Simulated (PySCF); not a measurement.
How methods differ on the ionisation energy of Rf⁷²⁺

Rf⁷²⁺ [Ar] 3d10 4s2 4p2 (3P) → Rf⁷³⁺ [Ar] 3d10 4s2 4p1 (2P), as a difference of total energies. All numbers are calculated (PySCF 2.14, the spin-free X2C one-electron Hamiltonian (Gaussian nucleus), in an uncontracted even-tempered set (17 s from 13 bohr⁻², ratio 2.5; 14 p from 17 bohr⁻², ratio 2.5; 7 d from 30 bohr⁻², ratio 2.5; 4 f from 79 bohr⁻², ratio 2.7; 4 g from 120 bohr⁻², ratio 2.7)). Correlated levels: outer shells: [Ne] frozen; virtual orbitals above 40 to 60 times the deepest correlated orbital energy dropped. The calculations carry no spin-orbit coupling.

| method | ionisation energy (eV) |
| --- | --- |
| UHF | 5660.1 |
| LDA | 5662.6 |
| PBE | 5662.0 |
| PBE0 | 5661.8 |
| r2SCAN | 5662.2 |
| PW91 | 5662.8 |
| BP86 | 5662.4 |
| MP2 (outer shells) | 5661.3 |
| SCS-MP2 (outer shells) | 5661.1 |

Spin-orbit coupling is strong in these open shells (close to jj coupling). The scalar numbers leave it out and a first-order estimate fails, so it can dominate the gap to the real levels.

Breit and QED terms and the two-electron picture change are absent.

For comparison: 6100 ± 70 eV (theoretical estimate listed by NIST; NIST Atomic Spectra Database, ionization energies).
